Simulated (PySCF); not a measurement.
Someone meant to run PySCF with CCSD/STO-3G on C6H8, triplet, at a GFN2-xTB geometry (a higher spin typed on purpose: for a closed-shell molecule this is an excited state).

Here is a job for PySCF.
```python
from pyscf import gto, scf, cc

mol = gto.Mole()
mol.atom = '''
C     0.55189399   -2.52039349    0.71074727
C     2.61909756   -0.87847668    0.15417297
C     2.20998888    1.58338325   -0.51381829
C    -0.29663500    2.55765391   -0.72975764
C    -2.44409282    0.79109956   -0.77789807
C    -1.97850540   -1.43667064    1.10727026
H     0.80584166   -4.53820497    0.63923006
H     4.51448927   -1.63105157    0.22130021
H     3.78254541    2.84217801   -0.83922036
H    -0.61927414    4.56543842   -0.65312465
H    -2.64026608   -0.07929153   -2.65032207
H    -4.21981539    1.74581492   -0.33798351
H    -3.45373055   -2.86593009    0.90946944
H    -2.14027335   -0.61852860    3.00635187
'''
mol.basis = 'sto-3g'
mol.charge = 0
mol.spin = 2
mol.verbose = 4
mol.build()

mf = scf.UHF(mol)
mf.kernel()

mycc = cc.CCSD(mf)
mycc.kernel()
print('E(CCSD) = %.10f' % mycc.e_tot)
```

Output, abridged:

```
cycle = 9  E_corr(UCCSD) = -1.15249723967005  dE = -0.00769727695  norm(t1,t2) = 0.0295243
cycle = 10  E_corr(UCCSD) = -1.15631046316368  dE = -0.00381322349  norm(t1,t2) = 0.0260448
cycle = 11  E_corr(UCCSD) = -1.16003798377877  dE = -0.00372752062  norm(t1,t2) = 0.0246817
cycle = 12  E_corr(UCCSD) = -1.16502539296825  dE = -0.00498740919  norm(t1,t2) = 0.0235369
cycle = 13  E_corr(UCCSD) = -1.16652365582638  dE = -0.00149826286  norm(t1,t2) = 0.0227663
cycle = 14  E_corr(UCCSD) = -1.16689726762071  dE = -0.000373611794  norm(t1,t2) = 0.0224577
cycle = 15  E_corr(UCCSD) = -1.16719203395684  dE = -0.000294766336  norm(t1,t2) = 0.0225069
cycle = 16  E_corr(UCCSD) = -1.16707859989244  dE = 0.000113434064  norm(t1,t2) = 0.0225415
cycle = 17  E_corr(UCCSD) = -1.16986769275295  dE = -0.00278909286  norm(t1,t2) = 0.022625
cycle = 18  E_corr(UCCSD) = -1.17214808091334  dE = -0.00228038816  norm(t1,t2) = 0.0215591
cycle = 19  E_corr(UCCSD) = -1.1732949229585  dE = -0.00114684205  norm(t1,t2) = 0.0202816
cycle = 20  E_corr(UCCSD) = -1.17396441564644  dE = -0.000669492688  norm(t1,t2) = 0.0188847
cycle = 21  E_corr(UCCSD) = -1.17459723866976  dE = -0.000632823023  norm(t1,t2) = 0.0167401
cycle = 22  E_corr(UCCSD) = -1.17570189537896  dE = -0.00110465671  norm(t1,t2) = 0.0147709
cycle = 23  E_corr(UCCSD) = -1.17550490238361  dE = 0.000196992995  norm(t1,t2) = 0.0135185
cycle = 24  E_corr(UCCSD) = -1.17586293288569  dE = -0.000358030502  norm(t1,t2) = 0.0127456
cycle = 25  E_corr(UCCSD) = -1.17590372895776  dE = -4.07960721e-05  norm(t1,t2) = 0.0123209
cycle = 26  E_corr(UCCSD) = -1.17613274472835  dE = -0.000229015771  norm(t1,t2) = 0.0122682
cycle = 27  E_corr(UCCSD) = -1.17613223214179  dE = 5.12586569e-07  norm(t1,t2) = 0.0122031
cycle = 28  E_corr(UCCSD) = -1.17611514479553  dE = 1.70873463e-05  norm(t1,t2) = 0.0123008
cycle = 29  E_corr(UCCSD) = -1.17622138871823  dE = -0.000106243923  norm(t1,t2) = 0.0122834
cycle = 30  E_corr(UCCSD) = -1.17643112533277  dE = -0.000209736615  norm(t1,t2) = 0.0119205
cycle = 31  E_corr(UCCSD) = -1.17651954111876  dE = -8.8415786e-05  norm(t1,t2) = 0.0115629
cycle = 32  E_corr(UCCSD) = -1.17639893587275  dE = 0.000120605246  norm(t1,t2) = 0.0113384
cycle = 33  E_corr(UCCSD) = -1.17622796693979  dE = 0.000170968933  norm(t1,t2) = 0.0111242
cycle = 34  E_corr(UCCSD) = -1.17584596680976  dE = 0.00038200013  norm(t1,t2) = 0.0108856
cycle = 35  E_corr(UCCSD) = -1.1754631690317  dE = 0.000382797778  norm(t1,t2) = 0.0106607
cycle = 36  E_corr(UCCSD) = -1.1748232231362  dE = 0.000639945895  norm(t1,t2) = 0.0104654
cycle = 37  E_corr(UCCSD) = -1.17433339026989  dE = 0.000489832866  norm(t1,t2) = 0.0102774
cycle = 38  E_corr(UCCSD) = -1.17422114103896  dE = 0.000112249231  norm(t1,t2) = 0.0102322
cycle = 39  E_corr(UCCSD) = -1.17415395673796  dE = 6.7184301e-05  norm(t1,t2) = 0.010274
cycle = 40  E_corr(UCCSD) = -1.17385556989046  dE = 0.000298386847  norm(t1,t2) = 0.0102057
cycle = 41  E_corr(UCCSD) = -1.17315474783078  dE = 0.00070082206  norm(t1,t2) = 0.0100245
cycle = 42  E_corr(UCCSD) = -1.17237900683352  dE = 0.000775740997  norm(t1,t2) = 0.009829
cycle = 43  E_corr(UCCSD) = -1.17124466957292  dE = 0.00113433726  norm(t1,t2) = 0.00961475
cycle = 44  E_corr(UCCSD) = -1.17052551965163  dE = 0.000719149921  norm(t1,t2) = 0.00936055
cycle = 45  E_corr(UCCSD) = -1.17026348928312  dE = 0.000262030369  norm(t1,t2) = 0.00922942
cycle = 46  E_corr(UCCSD) = -1.17030180417205  dE = -3.83148889e-05  norm(t1,t2) = 0.00918434
cycle = 47  E_corr(UCCSD) = -1.17030835202177  dE = -6.54784972e-06  norm(t1,t2) = 0.00920377
cycle = 48  E_corr(UCCSD) = -1.16980810823547  dE = 0.000500243786  norm(t1,t2) = 0.00921185
cycle = 49  E_corr(UCCSD) = -1.16963707884482  dE = 0.000171029391  norm(t1,t2) = 0.00900546
cycle = 50  E_corr(UCCSD) = -1.16965964454245  dE = -2.25656976e-05  norm(t1,t2) = 0.00892386
UCCSD not converged
E(UCCSD) = -227.2652556298433  E_corr = -1.169659644542453
E(CCSD) = -227.2652556298
```

Why isn't this the intended calculation, and what should change?

Coordinates in bohr were typed where the program reads ångström. The run doesn't converge: `UCCSD not converged`. Mend: convert the coordinates to ångström or declare the unit.
```diff
 mol.atom = '''
-C     0.55189399   -2.52039349    0.71074727
-C     2.61909756   -0.87847668    0.15417297
-C     2.20998888    1.58338325   -0.51381829
-C    -0.29663500    2.55765391   -0.72975764
-C    -2.44409282    0.79109956   -0.77789807
-C    -1.97850540   -1.43667064    1.10727026
-H     0.80584166   -4.53820497    0.63923006
-H     4.51448927   -1.63105157    0.22130021
-H     3.78254541    2.84217801   -0.83922036
-H    -0.61927414    4.56543842   -0.65312465
-H    -2.64026608   -0.07929153   -2.65032207
-H    -4.21981539    1.74581492   -0.33798351
-H    -3.45373055   -2.86593009    0.90946944
-H    -2.14027335   -0.61852860    3.00635187
+    C     0.292050   -1.333735    0.376111
+    C     1.385967   -0.464870    0.081585
+    C     1.169476    0.837890   -0.271901
+    C    -0.156972    1.353452   -0.386171
+    C    -1.293358    0.418632   -0.411646
+    C    -1.046980   -0.760253    0.585942
+    H     0.426433   -2.401515    0.338266
+    H     2.388965   -0.863115    0.117107
+    H     2.001637    1.504016   -0.444096
+    H    -0.327706    2.415926   -0.345619
+    H    -1.397169   -0.041959   -1.402490
+    H    -2.233030    0.923845   -0.178853
+    H    -1.827635   -1.516585    0.481270
+    H    -1.132584   -0.327311    1.590893
 '''
```
The mended run converges to -229.36702 Eh.
